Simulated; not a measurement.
Reaction (ligand exchange at a Ge–N bond): `O=C(S)[NH][GeH3]` + `NC#CO` → `NC#C[O][GeH3]` + `NC(=O)S`

Program: an electronic-structure code. Geometries: PBE0-D4/def2-TZVP. ΔE: electronic, gas phase. CCSD(T)/CBS is the MP2 limit (def2-TZVPP, def2-QZVPP) plus CCSD(T) − MP2 in def2-TZVPP, frozen cores. For Ge outer-core shells are correlated without core-valence functions, which leaves a few kJ/mol of doubt a bond. Scalar relativity is left out up to krypton. One conformer a species, not always the lowest.

| species | CCSD(T)/def2-TZVPP energy (Eh) |
| --- | --- |
| `O=C(S)[NH][GeH3]` | -2644.20481 |
| `NC#CO` | -207.57548 |
| `NC#C[O][GeH3]` | -2284.39433 |
| `NC(=O)S` | -567.38752 |

Question: Work out ΔE.

Answer: ΔE = (-2284.39433) + (-567.38752) − (-2644.20481) − (-207.57548) = -0.00156 Eh = -4.1 kJ/mol. CCSD(T)/CBS gives -4.1 kJ/mol.

Largest T1 diagnostic among the species: 0.015.

In def2-TZVPP, CCSD(T) changes the Hartree–Fock value by +10.0 kJ/mol (the triples alone add +0.8 kJ/mol) and MP2 changes it by +9.4 kJ/mol. The D4 term adds +3.4 kJ/mol with B3LYP and +1.8 kJ/mol with PBE0; it sums over pairs of atoms, weighted by their polarisabilities, and B3LYP, whose exchange is more repulsive, gets the larger term.

B3LYP here is the variant with VWN-RPA as its local correlation; programs differ in this.

Wall times of runs on species here (7 to 10 atoms): PBE0-D4/def2-TZVPP single point (4 runs), 1.1 to 4.1 s each; CCSD(T)/def2-TZVPP single point (4 runs), 18 s to 4.7 min each. They ran on 2 to 4 threads of various Arm Neoverse and Intel Xeon processors. The hosts were shared with other jobs. The program was a development build.
